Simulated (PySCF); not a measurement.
These 4 structures share the formula C7H15GaO. Theory: PySCF 2.14.0, PBE0-D3(BJ)/def2-SVP geometry optimisation, gas phase. One conformer each; no zero-point energy, no entropy. No frequencies were run at this level. Point groups hold within 0.08 Å.

Question: Order them by energy at this level, lowest first, and give relative energies in kcal/mol.
A. `[CH2:1]1[CH2:2][CH2:3][O+:4]([GaH2-:5][CH:6]2[CH2:7][CH2:8]2)[CH2:9]1` with C3–O4–Ga5–C6 43°, O4–Ga5–C6–C7 54°, C9–C1–C2–C3 -12°, C1–C2–C3–O4 32°, C2–C3–O4–Ga5 90°, Ga5–C6–C7–C8 108°
B. `[CH2:1]=[CH:2][CH2:3][GaH2-:4][O+:5]1[CH2:6][CH2:7][CH2:8][CH2:9]1` with C1–C2–C3–Ga4 -96°, C2–C3–Ga4–O5 -40°, C3–Ga4–O5–C6 84°, Ga4–O5–C6–C7 98°, O5–C6–C7–C8 18°, C6–C7–C8–C9 6°, C7–C8–C9–O5 -28°
C. Ga(CO)Et3 (`C[CH2][Ga](<-[C-]#[O+])([CH2]C)[CH2]C`)
D. `[CH2:1]=[C:2]([CH3:3])[C@H:4]1[CH2:5][CH2:6][CH2:7][O+:8]1[GaH3-:9]` with C1–C2–C4–C5 -107°, C2–C4–C5–C6 89°, C4–C5–C6–C7 39°, C5–C6–C7–O8 -32°, C6–C7–O8–Ga9 176°

Answer: C (0.0), D (7.3), B (8.9), A (12.5).

Neighbours under 2.5 kcal/mol apart (C=C(C)[C@H]1CCC[O+]1[GaH3-] and C=C[CH2][GaH2-][O+]1CCCC1) can change places with a better method, another conformer or zero-point energy.

| SMILES | E (Eh) | E rel (kcal/mol) | dipole (D) | point group | A, B, C (MHz) |
| --- | --- | --- | --- | --- | --- |
| C[CH2][Ga](<-[C-]#[O+])([CH2]C)[CH2]C | -2274.67565 | 0.0 | 1.14 | C1 | 1070, 896.3, 858.5 |
| C=C(C)[C@H]1CCC[O+]1[GaH3-] | -2274.66400 | 7.3 | 5.38 | C1 | 1554, 759.3, 598.4 |
| C=C[CH2][GaH2-][O+]1CCCC1 | -2274.66141 | 8.9 | 4.33 | C1 | 1735, 785.8, 621.7 |
| C1CC[O+]([GaH2-][CH]2CC2)C1 | -2274.65578 | 12.5 | 4.34 | C1 | 2244, 724.2, 626.8 |

Time and hardware: 4 timed runs behind this (PBE0-D3(BJ)/def2-SVP geometry optimisation; inputs of 24 atoms) took 2.8 to 14 min of wall time each, on 1 to 2 threads of various Arm Neoverse and Intel Xeon processors (where recorded). Some hosts were shared, so the times are rough.
